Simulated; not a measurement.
The numbers below are computed, except where a source is named.
The phosphorus ion P2+, 13 electrons, occupied as [Ne] 3s1.75 3p1 4p0.25 (fractional occupations, a model configuration). Level of theory: scalar-relativistic Kohn-Sham, LDA (Slater exchange, Perdew-Wang correlation), spin-polarised, spherical densities, finite nucleus; open shells are filled with parallel spins first; Fermi nuclear charge, rms radius 3.1889 fm (a radial shooting solver on a logarithmic mesh with Libxc functionals).

Local quantities along the radius. ELF = 1/(1 + alpha^2) is the electron localisation function; alpha = (tau - tau_W)/tau_unif compares the Pauli kinetic energy density with that of the uniform gas (summed over spins); r v_xc is r times the local exchange-correlation potential of spin up (hartree bohr). tau is taken from the large components.

| r (bohr) | ELF | alpha | r v_xc |
|---|---|---|---|
| 0.008523 | 1.000 | 0.01132 | -0.1021 |
| 0.009764 | 1.000 | 0.01188 | -0.1155 |
| 0.01119 | 1.000 | 0.01257 | -0.1304 |
| 0.01271 | 1.000 | 0.01336 | -0.1459 |
| 0.01457 | 1.000 | 0.01440 | -0.1640 |
| 0.01669 | 1.000 | 0.01569 | -0.1839 |
| 0.01897 | 1.000 | 0.01723 | -0.2043 |
| 0.02173 | 1.000 | 0.01929 | -0.2277 |
| 0.0249 | 1.000 | 0.02198 | -0.2527 |
| 0.02852 | 0.999 | 0.02554 | -0.2793 |
| 0.03242 | 0.999 | 0.03002 | -0.3054 |
| 0.03714 | 0.999 | 0.03652 | -0.3340 |
| 0.04255 | 0.998 | 0.04573 | -0.3629 |
| 0.04875 | 0.997 | 0.05914 | -0.3914 |
| 0.05541 | 0.994 | 0.07785 | -0.4172 |
| 0.06348 | 0.988 | 0.1084 | -0.4425 |
| 0.07273 | 0.976 | 0.1573 | -0.4647 |
| 0.08332 | 0.946 | 0.2382 | -0.4831 |
| 0.0947 | 0.883 | 0.3643 | -0.4963 |
| 0.1085 | 0.745 | 0.5850 | -0.5061 |
| 0.1243 | 0.535 | 0.9320 | -0.5133 |
| 0.1413 | 0.350 | 1.364 | -0.5204 |
| 0.1619 | 0.239 | 1.783 | -0.5334 |
| 0.1854 | 0.219 | 1.887 | -0.5571 |
| 0.2125 | 0.282 | 1.596 | -0.5947 |
| 0.2415 | 0.416 | 1.184 | -0.6412 |
| 0.2766 | 0.596 | 0.8231 | -0.6969 |
| 0.317 | 0.738 | 0.5959 | -0.7517 |
| 0.3631 | 0.819 | 0.4699 | -0.7983 |
| 0.4127 | 0.856 | 0.4107 | -0.8292 |
| 0.4728 | 0.866 | 0.3926 | -0.8436 |
| 0.5417 | 0.850 | 0.4205 | -0.8364 |
| 0.6157 | 0.792 | 0.5127 | -0.8095 |
| 0.7054 | 0.632 | 0.7637 | -0.7636 |
| 0.8081 | 0.345 | 1.377 | -0.7101 |
| 0.9259 | 0.140 | 2.484 | -0.6679 |
| 1.052 | 0.095 | 3.082 | -0.6577 |
| 1.206 | 0.171 | 2.201 | -0.6825 |
| 1.381 | 0.457 | 1.089 | -0.7246 |
| 1.582 | 0.760 | 0.5626 | -0.7593 |
| 1.799 | 0.856 | 0.4100 | -0.7706 |
| 2.061 | 0.845 | 0.4283 | -0.7526 |
| 2.361 | 0.714 | 0.6333 | -0.7039 |
| 2.705 | 0.366 | 1.316 | -0.6315 |
| 3.074 | 0.087 | 3.246 | -0.5554 |
| 3.522 | 0.019 | 7.120 | -0.4879 |
| 4.035 | 0.016 | 7.922 | -0.4535 |
| 4.586 | 0.035 | 5.255 | -0.4446 |
| 5.254 | 0.075 | 3.510 | -0.4341 |
| 6.019 | 0.086 | 3.270 | -0.4043 |
| 6.896 | 0.056 | 4.122 | -0.3516 |
| 7.838 | 0.024 | 6.336 | -0.2866 |
| 8.98 | 0.007 | 12.26 | -0.2115 |
| 10.29 | 0.001 | 29.41 | -0.1413 |
| 11.79 | 0.000 | 89.00 | -0.08435 |

On this mesh the ELF has minima near r = 0.19, 1.1, 4.0 bohr, which separate the shells, and maxima near 0.47 (0.87), 1.8 (0.86).

The calculation behind this took 0.11 s (wall time) on one thread of Arm Neoverse V2. The host was shared, so the time is rough.
